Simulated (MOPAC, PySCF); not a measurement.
[Hf(Cl)2(CH3)2], neutral singlet in the gas phase. 

Cartesian coordinates (Å):
```xyz
11

Hf    -0.0417    -0.1366     0.0568
Cl     0.2055     1.7715     1.4289
Cl    -0.6847    -2.2054     1.0012
C     -1.4514     0.3520    -1.5500
H     -1.1271     1.2688    -2.0922
H     -2.4804     0.5332    -1.1667
H     -1.5084    -0.4795    -2.2883
C      1.8311    -0.4360    -1.0435
H      1.7253    -1.2609    -1.7834
H      2.6784    -0.6941    -0.3701
H      2.1111     0.4873    -1.5990
```
Charge 0, multiplicity 1.

All levels are single points at this geometry (PBE-D3(BJ)/def2-SVP); Pople sets use spherical d functions. Orbital energies aren't observables, and empty levels follow the basis.

PM6 in MOPAC gives HOMO (eV) = -10.02.

**Question.** Estimate the HOMO (eV) from each of these levels: PBE-D3(BJ)/def2-TZVP in PySCF; TPSSh-D3(BJ)/def2-TZVP in PySCF; B3LYP/LANL2DZ in PySCF; M06-2X/6-31G* (LANL2DZ on Hf) in PySCF; PBE/6-31G* (LANL2DZ on Hf) in PySCF.

**Answer.** 
```tsv
level	HOMO (eV)
PBE-D3(BJ)/def2-TZVP in PySCF	-6.80
TPSSh-D3(BJ)/def2-TZVP in PySCF	-7.43
B3LYP/LANL2DZ in PySCF	-8.19
M06-2X/6-31G* (LANL2DZ on Hf) in PySCF	-9.59
PBE/6-31G* (LANL2DZ on Hf) in PySCF	-6.88
```
